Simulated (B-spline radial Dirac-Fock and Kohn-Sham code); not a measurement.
These are calculated numbers from a B-spline atomic structure program; the model is ΔSCF Dirac-Fock with Breit, self-energy and vacuum polarisation, finite nucleus, configuration average. Free atoms and ions in their tabulated ground configurations, energies from the vacuum level.

Q: Order these levels by binding energy, lowest first.
A. Rf⁴⁺ 3d5/2
B. Fm⁷⁺ 3d5/2
C. Ru⁴⁺ 2p1/2
D. Fe³⁺ 1s
E. Es⁵⁺ 3d5/2
F. Po⁵⁺ 3s

A: C (3034.9 eV), F (4227.0 eV), E (4449.1 eV), B (4620.1 eV), A (5062.1 eV), D (7166.6 eV).

Q: Order these levels by binding energy, lowest first.
A. Pr³⁺ 3p1/2
B. Yb²⁺ 3d5/2
C. Pb 4s
D. No⁵⁺ 4d5/2
E. Lu²⁺ 3p1/2
F. Rf⁺ 4d5/2

A: C (906.5 eV), D (1155.4 eV), F (1174.7 eV), A (1377.3 eV), B (1543.0 eV), E (2293.7 eV).
